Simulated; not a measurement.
The numbers below are computed, except where a source is named.
Db30+, 75 electrons, occupied as [Xe] 4f14 5d7. Code: a radial shooting solver on a logarithmic mesh with Libxc functionals. Model: Dirac Kohn-Sham, BLYP, spin-unpolarised, spherical densities, finite nucleus; open shells fill j = l - 1/2 first; Fermi nuclear charge, rms radius 5.96 fm (estimated from 0.836 A^(1/3) + 0.57 fm).

Normalised radial functions P(r) = r R(r) (large component), r in bohr:

r,5p3/2,5d5/2
0.002165,0.0228,0.0003
0.002842,0.0363,0.0007
0.003731,0.0572,0.0014
0.004897,0.0886,0.0031
0.006479,0.1360,0.0065
0.008505,0.2005,0.0134
0.01116,0.2842,0.0270
0.01477,0.3846,0.0537
0.01939,0.4768,0.1010
0.02545,0.5244,0.1806
0.0334,0.4683,0.3021
0.0442,0.2414,0.4663
0.05801,-0.1439,0.6232
0.07614,-0.5554,0.6810
0.1007,-0.7031,0.4951
0.1322,-0.3094,0.0043
0.1736,0.4842,-0.6253
0.2278,0.9963,-0.9416
0.3015,0.5066,-0.4915
0.3957,-0.7260,0.5594
0.5194,-1.5867,1.4274
0.6872,-1.3627,1.4231
0.902,-0.6150,0.7764
1.184,-0.1404,0.2272
1.554,-0.0142,0.0316
2.056,-0.0004,0.0015
2.699,0.0000,0.0000

5p3/2: eigenvalue -1095.7 eV, 3 radial nodes at r = 0.0529, 0.148, 0.340 bohr, <r> = 0.571 bohr, 90 % of the charge inside 0.800 bohr. 5d5/2: eigenvalue -929.48 eV, 2 radial nodes at r = 0.132, 0.346 bohr, <r> = 0.608 bohr, 90 % of the charge inside 0.862 bohr.

Timing: the calculation behind this took 0.16 s of wall time on one thread (processor not recorded).
